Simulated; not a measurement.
Species: Ag2+. Configuration: [Kr] 4d9 (the NIST ground configuration). All-electron calculation, scalar-relativistic Kohn-Sham, MS2 meta-GGA, spin-polarised, spherical densities, finite nucleus; open shells are filled with parallel spins first (spin-orbit coupling, left out, can overturn this in heavy ions); meta-GGA in the generalised Kohn-Sham scheme; Fermi nuclear charge, rms radius 4.5454 fm. Program: a radial shooting solver on a logarithmic mesh with Libxc functionals.

Local quantities along the radius. ELF = 1/(1 + alpha^2) is the electron localisation function; alpha = (tau - tau_W)/tau_unif compares the Pauli kinetic energy density with that of the uniform gas (summed over spins); -r V(r) is the screened charge that the Kohn-Sham potential of spin up presents (atomic units). tau is taken from the large components.

| r (bohr) | ELF | alpha | -r V(r) |
|---|---|---|---|
| 0.001386 | 0.999 | 0.02250 | 46.71 |
| 0.001588 | 0.999 | 0.02263 | 46.66 |
| 0.001805 | 0.999 | 0.02288 | 46.62 |
| 0.002068 | 0.999 | 0.02330 | 46.56 |
| 0.00237 | 0.999 | 0.02390 | 46.49 |
| 0.002693 | 0.999 | 0.02467 | 46.41 |
| 0.003086 | 0.999 | 0.02572 | 46.32 |
| 0.003507 | 0.999 | 0.02699 | 46.23 |
| 0.004018 | 0.999 | 0.02870 | 46.11 |
| 0.004603 | 0.999 | 0.03088 | 45.98 |
| 0.005232 | 0.999 | 0.03347 | 45.84 |
| 0.005994 | 0.999 | 0.03698 | 45.67 |
| 0.006812 | 0.998 | 0.04121 | 45.48 |
| 0.007805 | 0.998 | 0.04705 | 45.26 |
| 0.008942 | 0.997 | 0.05480 | 45.01 |
| 0.01016 | 0.996 | 0.06456 | 44.75 |
| 0.01164 | 0.994 | 0.07874 | 44.44 |
| 0.01323 | 0.991 | 0.09731 | 44.11 |
| 0.01516 | 0.985 | 0.1255 | 43.73 |
| 0.01737 | 0.973 | 0.1670 | 43.30 |
| 0.01974 | 0.952 | 0.2252 | 42.86 |
| 0.02262 | 0.908 | 0.3185 | 42.33 |
| 0.02571 | 0.831 | 0.4508 | 41.66 |
| 0.02945 | 0.698 | 0.6576 | 40.63 |
| 0.03374 | 0.532 | 0.9388 | 40.06 |
| 0.03835 | 0.398 | 1.230 | 39.34 |
| 0.04394 | 0.321 | 1.453 | 38.42 |
| 0.04994 | 0.318 | 1.464 | 37.50 |
| 0.05721 | 0.386 | 1.262 | 36.44 |
| 0.06555 | 0.510 | 0.9795 | 35.31 |
| 0.0745 | 0.635 | 0.7574 | 34.30 |
| 0.08535 | 0.728 | 0.6112 | 33.06 |
| 0.09778 | 0.763 | 0.5576 | 31.65 |
| 0.1111 | 0.739 | 0.5936 | 30.17 |
| 0.1273 | 0.640 | 0.7504 | 28.41 |
| 0.1447 | 0.482 | 1.037 | 27.02 |
| 0.1658 | 0.338 | 1.401 | 25.34 |
| 0.1899 | 0.307 | 1.504 | 23.62 |
| 0.2159 | 0.395 | 1.238 | 21.98 |
| 0.2473 | 0.567 | 0.8736 | 20.30 |
| 0.2811 | 0.703 | 0.6495 | 18.87 |
| 0.3221 | 0.769 | 0.5480 | 17.18 |
| 0.369 | 0.759 | 0.5630 | 15.44 |
| 0.4194 | 0.657 | 0.7222 | 13.59 |
| 0.4805 | 0.411 | 1.198 | 12.37 |
| 0.5461 | 0.211 | 1.936 | 10.95 |
| 0.6256 | 0.197 | 2.019 | 9.638 |
| 0.7168 | 0.399 | 1.226 | 8.443 |
| 0.8146 | 0.649 | 0.7357 | 7.599 |
| 0.9333 | 0.758 | 0.5644 | 6.581 |
| 1.061 | 0.761 | 0.5597 | 5.633 |
| 1.215 | 0.704 | 0.6478 | 4.657 |
| 1.392 | 0.593 | 0.8285 | 3.879 |
| 1.582 | 0.455 | 1.095 | 3.570 |
| 1.813 | 0.305 | 1.511 | 3.206 |
| 2.061 | 0.186 | 2.091 | 2.915 |
| 2.361 | 0.098 | 3.037 | 2.702 |
| 2.705 | 0.045 | 4.628 | 2.558 |
| 3.074 | 0.018 | 7.358 | 2.464 |
| 3.522 | 0.006 | 13.26 | 2.376 |
| 4.003 | 0.001 | 25.81 | 2.287 |
| 4.586 | 0.000 | 60.27 | 2.194 |

On this mesh the ELF has minima near r = 0.050, 0.19, 0.63 bohr, which separate the shells, and maxima near 0.098 (0.76), 0.32 (0.77), 1.1 (0.76).

Run time: the calculation behind this took 0.21 s on one thread (processor not recorded).
